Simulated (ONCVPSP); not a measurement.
Pseudopotential generation for indium (In): ONCV, PBEsol, scalar-relativistic.

Input for ONCVPSP 4.0.1:

```
# ATOM AND REFERENCE CONFIGURATION
# atsym  z   nc   nv     iexc    psfile
  In 49.00    9    2  -116133      upf
#
#   n    l    f
    1    0    2.00
    2    0    2.00
    2    1    6.00
    3    0    2.00
    3    1    6.00
    3    2   10.00
    4    0    2.00
    4    1    6.00
    4    2   10.00
    5    0    1.00
    5    1    2.00
#
# PSEUDOPOTENTIAL AND OPTIMIZATION
# lmax
    2
#
#   l,   rc,      ep,       ncon, nbas, qcut
    0    1.85    0.00    3    6    2.80
    1    2.35    0.00    4    8    3.60
    2    2.45    0.13    4    8    4.50
#
# LOCAL POTENTIAL
# lloc, lpopt,  rc(5),   dvloc0
    4    5    1.75    0.00
#
# VANDERBILT-KLEINMAN-BYLANDER PROJECTORs
# l, nproj, debl
    0    1    0.50
    1    1    1.70
    2    2    1.70
#
# MODEL CORE CHARGE
# icmod, fcfact, rcfact
    3    4.50    1.65
#
# LOG DERIVATIVE ANALYSIS
# epsh1, epsh2, depsh
   -2.00    5.00    0.02
#
# OUTPUT GRID
# rlmax, drl
    6.00    0.01
#
# TEST CONFIGURATIONS
# ncnf
    4
# nvcnf
#   n    l    f
    2
    5    0    2.00
    5    1    1.00
#
    2
    5    0    2.00
    5    1    0.00
#
    2
    5    0    1.00
    5    1    0.00
#
    2
    5    0    2.00
    5    1    0.50
#
```

Command:

```bash
oncvpsp.x < In.dat > In.out
```

Output (shortened: citation, most of the input echo, consistency checks and plot data are left out):

```
ONCVPSP  (Optimized Norm-Conservinng Vanderbilt PSeudopotential)
scalar-relativistic version 4.0.1

#   n    l    f        energy (Ha)
    1    0    2.00    -1.0194695E+03
    2    0    2.00    -1.5270450E+02
    2    1    6.00    -1.3709019E+02
    3    0    2.00    -2.9017298E+01
    3    1    6.00    -2.3904861E+01
    3    2   10.00    -1.5962109E+01
    4    0    2.00    -4.4537437E+00
    4    1    6.00    -2.9290903E+00
    4    2   10.00    -7.4278522E-01
    5    0    1.00    -3.3986604E-01
    5    1    2.00    -1.1892275E-01

Reference configufation results
  iterations    23
  all-electron total energy (Ha)   -5.87874329D+03

Begin loop to  construct optimized pseudo wave functions
and semi-local pseudopoentials for all angular momenta

Calculating optimized projector #   1

 for l=   0

    Fraction of norm inside rc  0.226346
    Optimizing pswf for qcut=   2.79 a_B^-1,  ecut=   3.90 Ha
    Residual kinetic energy error=  6.12D-03 Ha

    Energy error per electron        Cutoff
         Ha          eV             Ha
         0.01000     0.27211        3.46
         0.00100     0.02721        9.82
         0.00010     0.00272       22.31
         0.00001     0.00027       35.00

Calculating optimized projector #   1

 for l=   1

    Fraction of norm inside rc  0.206837
    Optimizing pswf for qcut=   3.60 a_B^-1,  ecut=   6.47 Ha
    Residual kinetic energy error=  8.39D-05 Ha

    Energy error per electron        Cutoff
         Ha          eV             Ha
         0.01000     0.27211        1.08
         0.00100     0.02721        4.56
         0.00010     0.00272        6.49
         0.00001     0.00027       18.27

   Wellstate for l =  2  n =  5
     eigenvalue =   0.1300
     asymptotic potential =   0.6300
     half-point radius =  8.5351

   Wellstate for l =  2  n =  7
     eigenvalue =   1.8300
     asymptotic potential =   2.3300
     half-point radius =  5.3349

Calculating optimized projector #   1

 for l=   2

    Fraction of norm inside rc  0.045819
    Optimizing pswf for qcut=   4.50 a_B^-1,  ecut=  10.11 Ha
    Residual kinetic energy error=  6.31D-04 Ha

    Energy error per electron        Cutoff
         Ha          eV             Ha
         0.01000     0.27211        6.20
         0.00100     0.02721        9.48
         0.00010     0.00272       33.59
         0.00001     0.00027       42.52

Calculating optimized projector #   2

 for l=   2

    Fraction of norm inside rc  0.174281
    Optimizing pswf for qcut=   4.50 a_B^-1,  ecut=  10.11 Ha
    Residual kinetic energy error=  3.25D-02 Ha

    Energy error per electron        Cutoff
         Ha          eV             Ha
         0.01000     0.27211       16.03
         0.00100     0.02721       47.39
         0.00010     0.00272       54.60
         0.00001     0.00027       80.13

Construct Vanderbilt / Kleinmman-Bylander projectors

B matrix Hermiticity error, ll=   2
   1   2   -4.1835E-05

  Orthonormal projector coefficients -4.7446E+00  1.2325E+00

Model core correction analysis
  based on d2Exc/dn_idn_j

d2excae - all-electron derivatives

   -2.781838D-02   -2.174583D-02
   -2.174375D-02   -2.536378D-02

d2excps - pseudofunction derivatives with no core correction

   -4.664625D-02   -2.917896D-02
   -2.919285D-02   -2.810947D-02

rms 2nd derivative error    1.087162E-02

rmatch, rhocmatch    2.2132    0.2224

Teter function model core charge with specified parameters

d2excps - pseudofunction derivatives with core correction

   -2.410443D-02   -1.726769D-02
   -1.726698D-02   -1.990321D-02

rms 2nd derivative error    4.574562E-03

Pseudoatom total energy   -1.780042

Diagnostic tests using Vanderbilt-Kleinman-Bylander pseudopotentials
  1 or more projectors used as specified by nproj input data

   l    rcore       rmatch      e in        delta e   norm test  slope test

   0   1.8607365   1.9172325  -0.3398660   0.0000022   1.0000063   0.9999617

   1   2.3637640   2.4355330  -0.1189227   0.0000003   1.0000023   0.9999970

   2   2.4501462   2.5245379   0.1300000   0.0000032   1.0003948   1.0003948
run_diag: lschvkbbe ERROR   2   3   2  60  1.82999999E+00  1.59699999E+00
   2   2.4501462   2.5245379   1.8300000  -0.2330000   0.0657160   0.1124419

 Testing for bound ghosts
   n   l    E NL Schr. Eq   E Basis Diag.   E Cutoff

       0                       -0.759068     21.60  WARNING - GHOST(-)
   1   0       -0.339864       -0.330480     21.60

   2   1       -0.118922       -0.108505     39.40

       2                       -0.333104     56.67  WARNING - GHOST(-)

 Testing for highly-localized positive-energy ghosts
       l    <radius>/rc     E Basis Diag.   E Cutoff

Test configuration 0

   n   l     f        eae           eps        diff
   1   0  2.0000-1019.46953386
   2   0  2.0000 -152.70450158
   2   1  6.0000 -137.09018777
   3   0  2.0000  -29.01729824
   3   1  6.0000  -23.90486141
   3   2 10.0000  -15.96210887
   4   0  2.0000   -4.45374367
   4   1  6.0000   -2.92909032
   4   2 10.0000   -0.74278522
   5   0  1.0000   -0.33986604   -0.33986385    2.20D-06
   5   1  2.0000   -0.11892275   -0.11892240    3.43D-07

    Total energies and differences
      AE_ref= -5.87874329D+03  AE_tst= -5.87874329D+03  dif=  0.00D+00
      PS_ref= -1.78004238D+00  PS_tst= -1.78004238D+00  dif= -1.11D-15
      PSP excitation error=  1.11D-15

Test configuration 1

   n   l     f        eae           eps        diff
   1   0  2.0000-1019.40761913
   2   0  2.0000 -152.64411372
   2   1  6.0000 -137.02982761
   3   0  2.0000  -28.95610255
   3   1  6.0000  -23.84368892
   3   2 10.0000  -15.90107911
   4   0  2.0000   -4.39176215
   4   1  6.0000   -2.86713883
   4   2 10.0000   -0.68321115
   5   0  2.0000   -0.30339436   -0.30187193    1.52D-03
   5   1  1.0000   -0.09256510   -0.09315667   -5.92D-04

    Total energies and differences
      AE_ref= -5.87874329D+03  AE_tst= -5.87895926D+03  dif= -2.16D-01
      PS_ref= -1.78004238D+00  PS_tst= -1.99506214D+00  dif= -2.15D-01
      PSP excitation error= -9.57D-04

Test configuration 2

   n   l     f        eae           eps        diff
   1   0  2.0000-1019.68471427
   2   0  2.0000 -152.91972219
   2   1  6.0000 -137.30561248
   3   0  2.0000  -29.23151683
   3   1  6.0000  -24.11911570
   3   2 10.0000  -16.17643339
   4   0  2.0000   -4.66723114
   4   1  6.0000   -3.14276947
   4   2 10.0000   -0.95816426
   5   0  2.0000   -0.55067969   -0.55713874   -6.46D-03

    Total energies and differences
      AE_ref= -5.87874329D+03  AE_tst= -5.87876225D+03  dif= -1.90D-02
      PS_ref= -1.78004238D+00  PS_tst= -1.79362084D+00  dif= -1.36D-02
      PSP excitation error= -5.38D-03

Test configuration 3

   n   l     f        eae           eps        diff
   1   0  2.0000-1020.07826047
   2   0  2.0000 -153.30848233
   2   1  6.0000 -137.69465291
   3   0  2.0000  -29.62076291
   3   1  6.0000  -24.50835194
   3   2 10.0000  -16.56537994
   4   0  2.0000   -5.05673709
   4   1  6.0000   -3.53224570
   4   2 10.0000   -1.34262544
   5   0  1.0000   -0.87037511   -0.89301557   -2.26D-02

    Total energies and differences
      AE_ref= -5.87874329D+03  AE_tst= -5.87805377D+03  dif=  6.90D-01
      PS_ref= -1.78004238D+00  PS_tst= -1.07088167D+00  dif=  7.09D-01
      PSP excitation error= -1.96D-02

Test configuration 4

   n   l     f        eae           eps        diff
   1   0  2.0000-1019.53710282
   2   0  2.0000 -152.77307677
   2   1  6.0000 -137.15885597
   3   0  2.0000  -29.08499461
   3   1  6.0000  -23.97258600
   3   2 10.0000  -16.02995003
   4   0  2.0000   -4.52070548
   4   1  6.0000   -2.99615557
   4   2 10.0000   -0.81204724
   5   0  2.0000   -0.42089239   -0.42227652   -1.38D-03
   5   1  0.5000   -0.19513986   -0.19915074   -4.01D-03

    Total energies and differences
      AE_ref= -5.87874329D+03  AE_tst= -5.87888793D+03  dif= -1.45D-01
      PS_ref= -1.78004238D+00  PS_tst= -1.92266307D+00  dif= -1.43D-01
      PSP excitation error= -2.02D-03
```

Note: ghosts flagged at negative energy: s at -20.7 eV, d at -9.1 eV; no localised positive-energy state flagged. A true bound ghost makes a file unfit for plane-wave use.

The run took about 3 s on one core of a shared server CPU.
